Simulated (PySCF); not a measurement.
## A survey of 29Si NMR shifts

Method: coordinates at the GFN2-xTB level, σ from GIAO-PBE0/pcSseg-1, in PySCF 2.14.0 with density-fitted response routines (no solvent, one conformer, non-relativistic, averaged over atoms made equivalent by symmetry, fast rotation or ring inversion).

Shieldings were converted by a linear fit to measured shifts: 29Si (scatter 8.9 ppm rms, 25.8 ppm with the 6 outliers that the fit left out vs TMS, solution or neat liquid). Occasional misses reach two or three times the rms, and more in compound classes unlike the fitted ones.

Give the 29Si shifts of `C[SiH2]C[C@@H]1CC[SiH2][C@@H]1F`, `CC(C)CS[SiH2][SiH2][SiH3]`, `C[Si@H](C#N)CC(Cl)Cl`, `C[SiH2]c1c(F)cnn1[SiH3]`, `CC(C)O[SiH2]O[SiH](O)O`, `CC/C(=C/[SiH2]CF)C[SiH3]`, `CC[Si@@H]1C[C@@H](F)C[C@@H]1[SiH3]`.

## Answers


```tsv
compound	environment	δ (ppm)
[CH3:1][SiH2:2][CH2:3][C@@H:4]1[CH2:5][CH2:6][SiH2:7][C@@H:8]1[F:9]	Si7: silicon bonded to 2 C, 2 H, in a 5-membered ring	-27.4
[CH3:1][SiH2:2][CH2:3][C@@H:4]1[CH2:5][CH2:6][SiH2:7][C@@H:8]1[F:9]	Si2: silicon bonded to 2 C, 2 H	-42.9
[CH3:1][CH:2]([CH3:3])[CH2:4][S:5][SiH2:6][SiH2:7][SiH3:8]	Si6: silicon bonded to S, Si, 2 H	-49.1
[CH3:1][CH:2]([CH3:3])[CH2:4][S:5][SiH2:6][SiH2:7][SiH3:8]	Si8: silicon bonded to Si, 3 H	-103.1
[CH3:1][CH:2]([CH3:3])[CH2:4][S:5][SiH2:6][SiH2:7][SiH3:8]	Si7: silicon bonded to 2 Si, 2 H	-115.6
C[Si@H](C#N)CC(Cl)Cl	silicon bonded to 3 C, H	-46.7
[CH3:1][SiH2:2][c:3]1[c:4]([F:5])[cH:6][n:7][n:8]1[SiH3:9]	Si9: silicon bonded to N, 3 H	-42.3
[CH3:1][SiH2:2][c:3]1[c:4]([F:5])[cH:6][n:7][n:8]1[SiH3:9]	Si2: silicon bonded to 2 C, 2 H	-60.0
[CH3:1][CH:2]([CH3:3])[O:4][SiH2:5][O:6][SiH:7]([OH:8])[OH:9]	Si5: silicon bonded to 2 O, 2 H	-45.8
[CH3:1][CH:2]([CH3:3])[O:4][SiH2:5][O:6][SiH:7]([OH:8])[OH:9]	Si7: silicon bonded to 3 O, H	-58.5
[CH3:1][CH2:2]/[C:3](=[CH:4]/[SiH2:5][CH2:6][F:7])[CH2:8][SiH3:9]	Si5: silicon bonded to 2 C, 2 H	-57.7
[CH3:1][CH2:2]/[C:3](=[CH:4]/[SiH2:5][CH2:6][F:7])[CH2:8][SiH3:9]	Si9: silicon bonded to C, 3 H	-64.2
[CH3:1][CH2:2][Si@@H:3]1[CH2:4][C@@H:5]([F:6])[CH2:7][C@@H:8]1[SiH3:9]	Si3: silicon bonded to 3 C, H, in a 5-membered ring	-2.5
[CH3:1][CH2:2][Si@@H:3]1[CH2:4][C@@H:5]([F:6])[CH2:7][C@@H:8]1[SiH3:9]	Si9: silicon bonded to C, 3 H	-65.0
```

Run times: 7 timed runs behind this (PBE0/pcSseg-1 NMR shielding; inputs of 15 to 24 atoms) took 59 s to 2.2 min of wall time each (median 1.7 min), on one thread of Arm Neoverse N1 or Arm Neoverse V1. The hosts were shared with other jobs, which can slow a run.
